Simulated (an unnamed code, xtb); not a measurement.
Two structures of C2BeS2

Structure a: a singlet given by its coordinates. Structure b: a singlet given by its coordinates. Both are isolated molecules in the gas phase, relaxed with PBE0-D3(BJ)/pcseg-1.

a (Å):

```xyz
5

C    -0.3736   -1.4986    0.5692
C     0.8020   -1.2213    0.2441
Be   -0.2276   -2.1991   -0.8997
S     2.2205   -1.1722   -0.7035
S     1.2062   -2.3306   -2.2095
```

Close contacts (Å): C1–C2 1.25, C1–Be3 1.63, C2–Be3 1.82, C2–S4 1.71, Be3–S5 1.95, S4–S5 2.15.

b (Å):

```xyz
5

C     0.6035    0.8634    0.9838
C     0.6514    1.0200   -0.2478
Be   -0.4830   -0.2704    0.1707
S    -0.1999   -0.1227    2.1380
S    -0.0518    0.3616   -1.6698
```

Close contacts (Å): C1–C2 1.24, C1–Be3 1.77, C1–S4 1.72, C2–Be3 1.77, C2–S5 1.72, Be3–S4 1.99, Be3–S5 1.99.

Task: Which of the two would you expect CCSD(T)/def2-TZVPP electronic energies to favour?

Result: Structure b; the calculation gives E(b) − E(a) = −13.2 kcal/mol.

How the difference moves with the method:

| level | geometry | E(b) − E(a) (kcal/mol) | departure from the last row (kcal/mol) | job, with rough time for the two |
| --- | --- | --- | --- | --- |
| PBE0-D3(BJ)/pcseg-1 | PBE0-D3(BJ)/pcseg-1 | −14.9 | −1.7 | optimisation, 26 s |
| HF/def2-TZVPP | PBE0-D3(BJ)/pcseg-1 | −8.4 | +4.7 | part of the CCSD(T) run |
| MP2/def2-TZVPP | PBE0-D3(BJ)/pcseg-1 | −15.9 | −2.7 | part of the CCSD(T) run |
| CCSD(T)/def2-TZVPP | PBE0-D3(BJ)/pcseg-1 | −13.2 |  | single point, 1.8 min |

The levels shown agree on the order. The largest departure from CCSD(T)/def2-TZVPP is that of HF/def2-TZVPP, 4.7 kcal/mol. Levels run at GFN2-xTB geometries aren't shown.

With harmonic frequencies from PBE0-D3(BJ)/pcseg-1 (ideal gas, rigid rotor, one conformer each, 200 K, 1 atm): on the last row, ΔE + ΔZPE = −12.9, ΔH = −12.9, ΔG = −12.6 kcal/mol.

The correlated steps freeze 12 core orbitals; the last core shell of Be is correlated, in a basis made for valence electrons. Programs: unnamed code; the last row on 2 threads of Arm Neoverse N1 on a shared host.
